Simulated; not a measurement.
`O=CC[SiH](O)Cl` + HCl → `O[SiH](Cl)CCl` + `C=O`  (substitution at a C–C bond)

Calculated with an electronic-structure code (gas phase, PBE0-D4/def2-TZVP geometries, no zero-point term in ΔE). CCSD(T)/CBS adds triple-zeta CCSD(T) − MP2 to the extrapolated MP2 energy (def2 sets, frozen cores). This one scheme is used for every species. Functionals use def2-TZVPP. B3LYP here is the variant with VWN-RPA as its local correlation; programs differ in this. One conformer a species, not always the lowest.

Problem. Is it downhill or uphill in electronic energy at CCSD(T)/CBS, and by how much? (Best estimate.)

Solution. The calculation gave: Uphill: ΔE = +0.70 eV.

Problem. What do these levels give: PBE-D4, B3LYP-D4, ωB97M-V, B2PLYP, PBE0, MP2/def2-TZVPP, SCS-MP2/def2-TZVPP, CCSD/def2-TZVPP, HF/def2-QZVPP, MP2/def2-QZVPP, SCS-MP2/def2-QZVPP, HF/CBS(def2)? (An estimate is asked.)

Solution. Computed: PBE-D4 0.73, B3LYP-D4 0.70, ωB97M-V 0.71, B2PLYP 0.71, PBE0 0.75, MP2/def2-TZVPP 0.75, SCS-MP2/def2-TZVPP 0.70, CCSD/def2-TZVPP 0.73, HF/def2-QZVPP 0.69, MP2/def2-QZVPP 0.73, SCS-MP2/def2-QZVPP 0.68, HF/CBS(def2) 0.69 eV.

Largest T1 diagnostic among the species: 0.015.

In def2-TZVPP, CCSD(T) changes the Hartree–Fock value by +0.04 eV (the triples alone add −0.00 eV) and MP2 changes it by +0.06 eV.

Wall times of runs on species here (2 to 11 atoms): B97M-V/def2-TZVPP single point (2 runs), 0.7 to 1.1 s each on 2 threads; CCSD(T)/def2-TZVPP single point (4 runs), 0.25 s to 5.8 min each on 2 to 4 threads. They ran on Arm Neoverse N1 or Arm Neoverse V1 (where recorded). Some hosts were shared, so the times are rough. The program was a development build.
